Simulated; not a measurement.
A made-up structure of C2H4OSi, closed shell:

```xyz
8
angstrom
O 2.5884 0.9016 0.4445
C 1.3798 0.4809 0.2418
C 0.2586 0.0492 0.1133
Si -1.4176 -0.5982 -0.0901
H 2.8577 1.5111 -0.2539
H -2.3729 0.1402 0.7750
H 0.9143 -0.7722 0.2510
H -1.4534 -2.0370 0.2754
```

It is relaxed with PBE-D4/def2-SVP and then PBE0-D4/def2-TZVP. Atoms count as bonded within 1.22 times the sum of their covalent radii (H–H: 0.88 Å). The end point is not checked to be a true minimum.

Does its bonding change? (Judge from chemistry; the calculation decides.)

The calculation gives: No: no bond forms or breaks.

Where it ends: The first stage lowers the energy by 2.32 eV in 27 steps. It ends as C₂H₄OSi ([OH][C][CH][SiH2]):
O1  (1.751, 1.367, 0.277)
C2  (1.724, 0.206, 0.859)
C3  (0.864, -0.769, 0.384)
Si4  (-0.793, -0.316, -0.012)
H5  (1.217, 1.362, -0.561)
H6  (-1.304, 0.996, 0.446)
H7  (1.145, -1.816, 0.412)
H8  (-1.849, -1.356, -0.046)
(Å)

Labels in which every atom is bracketed show which atoms are joined, not bond orders.

For scale, one of the runs: PBE0-D4/def2-TZVP relaxation, 154 basis functions, launched by `dft run in.yaml --threads 2 --pin off --events-out ev --progress --plain --max-ram 4352MiB`. The run took about 52 s on 2 CPU threads of an Arm Neoverse N1 (shared host).
